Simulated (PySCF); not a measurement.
Mean polarisability (bohr³) of eight silicon and germanium compounds: PBE beside HF, computed with PySCF for isolated molecules in the bases named; differences from unrounded values. The eight are the first of their class met in an unordered collection, after screening for sound electronic states; none was chosen by its value. Each molecule has one DFT geometry for both levels.

| molecule | basis | HF | PBE | difference |
|---|---|---|---|---|
| CH6GeOSi, SMILES C[O][Ge][SiH3] (connectivity only; charge and spin as stated), neutral, multiplicity 1 | def2-TZVP | 77.3 | 85.7 | 8.3 |
| 1-hydroxysilylpropan-2-one (C₃H₈O₂Si), SMILES CC(=O)C[SiH2]O | def2-TZVP | 61.1 | [?] | [?] |
| C2H8OSi3, SMILES O[Si@H]1C=C[Si@@H]1[SiH3] | def2-TZVP | 102.1 | 114.7 | 12.6 |
| CH7F2NSi2, SMILES NC([SiH2]F)[SiH2]F | def2-TZVP | 62.7 | [?] | [?] |
| CH6ClFOSi2, SMILES [Si@](Cl)([SiH2]F)(O)C | def2-TZVP | 71.2 | 81.7 | 10.5 |
| C2H8F2Si2, SMILES FC(F)C[SiH2][SiH3] | def2-TZVP | 76.1 | [?] | [?] |
| ClH6NSi3, SMILES [SiH2]1N[SiH2][SiH]1Cl | def2-TZVP | 91.9 | 103.1 | 11.3 |
| CH₅FO₂Si₂, SMILES F[Si@@H]1[SiH2]OCO1 | def2-TZVP | 59.5 | 69.2 | 9.7 |

### Question
What belongs in the gaps? (The exact figures need the calculation; the answer reports its results.)

### Answer

- 1-hydroxysilylpropan-2-one (C₃H₈O₂Si), SMILES CC(=O)C[SiH2]O, PBE: 69.9
- 1-hydroxysilylpropan-2-one (C₃H₈O₂Si), SMILES CC(=O)C[SiH2]O, difference: 8.8
- CH7F2NSi2, SMILES NC([SiH2]F)[SiH2]F, PBE: 72.8
- CH7F2NSi2, SMILES NC([SiH2]F)[SiH2]F, difference: 10.1
- C2H8F2Si2, SMILES FC(F)C[SiH2][SiH3], PBE: 85.9
- C2H8F2Si2, SMILES FC(F)C[SiH2][SiH3], difference: 9.8

PBE lies below HF in 0 and above it in 8 of the eight; the mean signed difference is 10.1 and the largest 12.6 bohr³.
